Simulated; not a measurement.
Problem. Method: scalar-relativistic Kohn-Sham, LDA (Slater exchange, Perdew-Wang correlation), spin-polarised, spherical densities, finite nucleus; open shells are filled with parallel spins first (spin-orbit coupling, left out, can overturn this in heavy ions); Fermi nuclear charge, rms radius of each element as measured or else 0.836 A^(1/3) + 0.57 fm; computed with a radial shooting solver on a logarithmic mesh with Libxc functionals. Response by self-consistent Sternheimer equations with the Hartree and adiabatic LDA kernel, the relativistic mass of each level held fixed and spin-orbit coupling left out. For heavy and open-shell atoms this level of theory can miss by tens of per cent. Estimate the static dipole polarisabilities of K ([Ar] 4s1) and Rf ([Rn] 5f14 6d2 7s2) and the C6 coefficients of the three pairs.

Solution. alpha = 255.3 and 101.2 bohr^3; C6 = 3229 (K-K), 1764 (K-Rf), 1222 (Rf-Rf) hartree bohr^6.

Timing: of two timed runs behind this, the shorter took 1.1 s of wall time and the longer 4.5 s, on one thread (processor not recorded).
